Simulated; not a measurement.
A set of 12 reactions (isomerisation), with CCSD(T)/CBS values in kJ/mol:

```tsv
reaction	ΔE
`CB[SiH](O)I` → `CB(O)[SiH2]I`	-42.5
`C1CS[SiH2]1` → `[SiH3]/C=C\S`	111.5
`COB(C)O[SiH3]` → `CCB(O)O[SiH3]`	-46.1
`N[SiH](F)CCl` → `FCN[SiH2]Cl`	110.5
`CC1=C(F)[SiH2]1` → `FC1C=C1[SiH3]`	34.9
`C=C1C=C1OC` → `CC(C)=C=C=O`	-183.1
`C=C=C(S)O[SiH3]` → `C=C([SiH3])OC=S`	36.6
`N=C([SiH3])BO` → `B[Si]1(O)CN1`	80.3
`S[SiH]1BCC1` → `BSC(=C)[SiH3]`	-3.0
`[AlH2][SiH]([SiH3])CCl` → `C[SiH2][SiH]([AlH2])Cl`	-143.5
`CO[SiH](F)S[SiH2]F` → `CO[SiH2]S[SiH](F)F`	2.0
`C/C(O)=C\[SeH]` → `CC1OC[Se]1`	44.9
```

Program: an electronic-structure code. Geometries: PBE0-D4/def2-TZVP. ΔE: electronic, gas phase. CBS: MP2 limit from def2 TZ/QZ plus the TZ coupled-cluster correction, frozen cores. Double bonds are as drawn, so ΔE can hold a change between cis and trans. DFT in def2-TZVPP. B3LYP here is the variant with VWN-RPA as its local correlation; programs differ in this. Elements past krypton have def2 core potentials. For I, Se outer-core shells are correlated without core-valence functions, which leaves a few kJ/mol of doubt a bond. Scalar relativity is left out up to krypton. One conformer a species, not always the lowest. Close contacts that the SMILES don't draw, and that count in the energies: Cl···Al 2.56 Å in `[AlH2][SiH]([SiH3])CCl`.

Q: Give the mean, mean absolute and largest difference (level minus CCSD(T)/CBS, kJ/mol) for: r2SCAN-D4, PBE0-D4, ωB97M-V, PBE, B3LYP, HF/def2-TZVPP, MP2/def2-TZVPP, CCSD/def2-TZVPP, CCSD(T)/def2-TZVPP, HF/def2-QZVPP, MP2/def2-QZVPP, SCS-MP2/def2-QZVPP, MP2/CBS(def2), CCSD/CBS(def2). (Estimate.)

A: Computed: 
```
             level  mean  mean absolute  largest
         r2SCAN-D4  -1.4            4.9    -11.6
           PBE0-D4   1.2            6.9     18.6
           ωB97M-V   1.4            3.1      7.5
               PBE  -1.7            7.2    -17.6
             B3LYP  -2.8            7.4    -17.6
     HF/def2-TZVPP  -0.6           11.2    -21.3
    MP2/def2-TZVPP  -1.3            2.6     -9.0
   CCSD/def2-TZVPP   0.0            2.7      5.8
CCSD(T)/def2-TZVPP  -1.1            3.4      8.3
     HF/def2-QZVPP  -0.5           11.3    -21.9
    MP2/def2-QZVPP  -0.6            3.8     -9.2
SCS-MP2/def2-QZVPP  -1.3            2.6     -5.8
     MP2/CBS(def2)  -0.2            4.8    -12.2
    CCSD/CBS(def2)   1.1            2.8      9.4
```

The largest T1 diagnostic in the set is 0.016, for `C=C([SiH3])OC=S` (customary mark 0.02).

CCSD(T)/CBS is a level of theory with its own doubt, and the functionals carry their triple-zeta basis error, so these figures describe this set and don't rank the functionals.

Wall-clock times of runs on species here (10 to 15 atoms): PBE0-D4/def2-TZVPP single point (24 runs), 1.9 to 22 s each on 2 to 4 threads, plus one NVIDIA H100 GPU for 4 of the runs; B97M-V/def2-TZVPP single point (7 runs), 3.8 to 17 s each on 2 to 4 threads; PBE0-D4/def2-TZVP relaxation (24 runs), 15 s to 3.7 min each on 2 to 4 threads, plus one NVIDIA H100 GPU for 4 of the runs; PBE0-D4/def2-TZVP vibrational analysis (7 runs), 76 s to 3.6 min each on 2 to 4 threads. They ran on various AMD EPYC, Arm Neoverse and Intel Xeon processors (where recorded). Some hosts and some GPUs were shared with other jobs. The program was a development build.
